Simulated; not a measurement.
Ionisation ladder of protactinium, from Pa LXXXIX to Pa XCI. Each ion is in the ground configuration listed by NIST, and IE = E(next ion) - E(this ion), with E = 0 for the bare nucleus. Method: Dirac Kohn-Sham, BLYP, spin-unpolarised, spherical densities, finite nucleus; Fermi nuclear charge, rms radius 5.6995 fm; computed with a radial shooting solver on a logarithmic mesh with Libxc functionals.

Pa LXXXIX: configuration [He] 2s1; E (hartree) -10572.6500; IE, Delta-SCF (eV) 32036; -e(HOMO) (eV) 31847; HOMO 2s1/2; IE, NIST (eV) 31972; kind theory; error (eV) +64.8
Pa XC: configuration [He]; E (hartree) -9395.3336; IE, Delta-SCF (eV) 127038; -e(HOMO) (eV) 126192; HOMO 1s1/2; IE, NIST (eV) 126305; kind theory; error (eV) +733.3
Pa XCI: configuration 1s1; E (hartree) -4726.7708; IE, Delta-SCF (eV) 128622; -e(HOMO) (eV) 127871; HOMO 1s1/2; IE, NIST (eV) 128507; kind theory; error (eV) +115.0

Reference values: NIST Atomic Spectra Database (exp. = measured, semi-emp. = semi-empirical, theory = theoretical value adopted there). Errors are taken from the NIST values before rounding. The ionisation energy per charge of the ion left behind rises most, in proportion, at Pa XC ([He]), from 359.96 to 1411.5 eV. Spin polarisation and multiplet splitting are left out, so open shells lie too high by an amount that depends on their filling.

Beside tabulated values, note that spin-unpolarised runs miss the spin-polarisation part of the exchange energy of open shells.

Timing: 3 timed runs behind this took 0.02 to 0.03 s of wall time each, on one thread (processor not recorded).
